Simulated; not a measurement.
Input (B3LYP-D3(BJ)/def2-TZVP):

Input:
```yaml
crystal:
  periodic: [false, false, false]
  atoms:
    - {symbol: Na, position_ang: [-0.44510120, -0.39977896, -0.66823085]}
    - {symbol: F, position_ang: [0.45539202, 0.36034513, 0.62716828]}
basis:
  gaussian:
    orbitals: def2-TZVP
hamiltonian:
  xc: b3lyp
  dispersion: d3bj
relax: {f_tol: 0.002, max_steps: 150}
```

Output:

```
WARN dft: RAYON_NUM_THREADS=1 ignored (pool sized by the plan → 1); use --threads N
Functional definition: B3LYP
integrals: 0.01 GiB planned
433 factors; their error is unknown
mean field: 0.12 GiB planned
mean field evaluation 1: about -7131.0857 eV, gradient 5.4e1 eV
mean field evaluation 2: about -6993.6119 eV, gradient 2.4e2 eV
mean field evaluation 4: about -7135.5065 eV, gradient 3.0e0 eV
mean field evaluation 8: about -7135.5467 eV, gradient 8.2e-2 eV
mean field -7135.54671394 eV, -262.2265050901 hartree, gradient 4.3e-5 eV, S^2 0.000000; 0 other end points of the search recorded, 0 dependent functions left out
the calculation of the forces begins
reference -7135.54695670 eV, -262.2265140112 hartree; 10, 10 occupied and 53, 53 virtual orbitals, 433 factors
relax step   1: F+E_penalty+E_count = -7135.56131637 eV  Δ(F+E_penalty+E_count) = +0.000e0 eV  max|allowed force component| = 2.251e0 eV/Å  Δτ_max = 0.0000 Å  (25 SCF iters, accepted)
these checks for a lower state are left out or cut short: starts, cluster_reference, orbital_swaps, neighbouring_geometries, increment
integrals: 0.01 GiB planned
433 factors; their error is unknown
mean field: 0.12 GiB planned
mean field evaluation 16: about -7135.6518 eV, gradient 1.6e0 eV
mean field -7135.68509814 eV, -262.2315906156 hartree, gradient 1.7e-5 eV, S^2 0.000000; 0 other end points of the search recorded, 0 dependent functions left out
the calculation of the forces begins
reference -7135.68534013 eV, -262.2315995085 hartree; 10, 10 occupied and 53, 53 virtual orbitals, 433 factors
relax step   2: F+E_penalty+E_count = -7135.69968424 eV  Δ(F+E_penalty+E_count) = -1.384e-1 eV  max|allowed force component| = 1.284e0 eV/Å  Δτ_max = 0.0293 Å  (26 SCF iters, accepted)
these checks for a lower state are left out or cut short: starts, cluster_reference, orbital_swaps, neighbouring_geometries, increment
integrals: 0.01 GiB planned
433 factors; their error is unknown
mean field: 0.12 GiB planned
mean field -7135.77218293 eV, -262.2347909225 hartree, gradient 2.5e-5 eV, S^2 0.000000; 0 other end points of the search recorded, 0 dependent functions left out
the calculation of the forces begins
reference -7135.77242332 eV, -262.2347997566 hartree; 10, 10 occupied and 53, 53 virtual orbitals, 433 factors
relax step   3: F+E_penalty+E_count = -7135.78673933 eV  Δ(F+E_penalty+E_count) = -8.706e-2 eV  max|allowed force component| = 2.616e-1 eV/Å  Δτ_max = 0.0437 Å  (27 SCF iters, accepted)
these checks for a lower state are left out or cut short: starts, cluster_reference, orbital_swaps, neighbouring_geometries, increment
integrals: 0.01 GiB planned
433 factors; their error is unknown
mean field: 0.12 GiB planned
mean field evaluation 32: about -7135.7443 eV, gradient 6.4e-1 eV
mean field -7135.77733462 eV, -262.2349802436 hartree, gradient 1.1e-5 eV, S^2 0.000000; 0 other end points of the search recorded, 0 dependent functions left out
the calculation of the forces begins
reference -7135.77757443 eV, -262.2349890565 hartree; 10, 10 occupied and 53, 53 virtual orbitals, 433 factors
relax step   4: F+E_penalty+E_count = -7135.79187933 eV  Δ(F+E_penalty+E_count) = -5.140e-3 eV  max|allowed force component| = 1.123e-3 eV/Å  Δτ_max = 0.0150 Å  (26 SCF iters, accepted)
integrals: 0.01 GiB planned
433 factors; their error is unknown
mean field: 0.12 GiB planned
mean field -7135.77733462 eV, -262.2349802436 hartree, gradient 1.1e-5 eV, S^2 0.000000; 1 other end points of the search recorded, 0 dependent functions left out
the calculation of the forces begins
reference -7135.77757443 eV, -262.2349890565 hartree; 10, 10 occupied and 53, 53 virtual orbitals, 433 factors
Total energy: -7135.79211914 eV, -262.2355235647 hartree
Atom 0 at    -0.490328    -0.437956    -0.733292 Å, force     0.000780     0.000659     0.001123 eV/Å
Atom 1 at     0.500619     0.398522     0.692229 Å, force    -0.000780    -0.000659    -0.001123 eV/Å
Dipole moment:    -0.837416    -0.706879    -1.204659 e Å
```
